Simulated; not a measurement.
Species: La II. Configuration: [Kr] 4d10 5s1 5p6 5d2 6s1 (not the ground configuration). Method: scalar-relativistic Kohn-Sham, BLYP, spin-polarised, spherical densities, finite nucleus; open shells are filled with parallel spins first (spin-orbit coupling, left out, can overturn this in heavy ions); Fermi nuclear charge, rms radius 4.855 fm; computed with a radial shooting solver on a logarithmic mesh with Libxc functionals.

X-ray form factor f0, the Fourier transform of the density (f0(0) = 56):

sin(theta)/lambda (1/angstrom),f0 (electrons)
0.05,54.801
0.1,51.882
0.15,48.405
0.2,45.022
0.25,41.924
0.3,39.143
0.4,34.443
0.5,30.579
0.6,27.258
0.8,22.013
1,18.533
1.25,15.707
1.5,13.457
2,9.520

Run time: the run behind this needed 0.35 s (wall time) on one thread (processor not recorded).
